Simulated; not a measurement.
Calculated with an electronic-structure code (gas phase, PBE0-D4/def2-TZVP geometries, no zero-point term in ΔE). CCSD(T)/CBS adds triple-zeta CCSD(T) − MP2 to the extrapolated MP2 energy (def2 sets, frozen cores). Functionals use def2-TZVPP. Elements past krypton have def2 core potentials. For Se, Sn outer-core shells are correlated without core-valence functions, which leaves a few kJ/mol of doubt a bond. Scalar relativity is left out up to krypton. One conformer a species, not always the lowest.

`FCO[SiH2][SeH]` + `C[O][SnH2][OH]` → `C[O][SnH2][SeH]` + `O[SiH2]OCF`  (redistribution)

CCSD(T)/CBS gives -100.8 kJ/mol.

Question: Another level gave -97.7 kJ/mol. Which?
A. PBE-D4/def2-TZVPP
B. HF/def2-TZVPP
C. ωB97X-V/def2-TZVPP
D. B2PLYP/def2-TZVPP

Answer: C. ωB97X-V -97.7, HF/def2-TZVPP -112.7, PBE-D4 -93.5, B2PLYP -102.8 kJ/mol.

Largest T1 diagnostic among the species: 0.014.

From PBE to PBE0 (25 % exact exchange), in def2-TZVPP and without D4, ΔE moves by −5.5 kJ/mol. In def2-TZVPP, CCSD(T) changes the Hartree–Fock value by +12.1 kJ/mol (the triples alone add +2.0 kJ/mol) and MP2 changes it by +10.3 kJ/mol.

CCSD(T)/CBS has its own doubt, a few kJ/mol and more with outer-core shells, so smaller differences from it don't rank the levels.

Wall-clock times of runs on species here (10 atoms): PBE-D4/def2-TZVPP single point (4 runs), 2.2 to 5.5 s each on 2 to 4 threads; PBE0-D4/def2-TZVP vibrational analysis, 7.6 min on 2 threads. They ran on various AMD EPYC, Arm Neoverse and Intel Xeon processors (where recorded). Some hosts were shared, so the times are rough. The program was a development build.
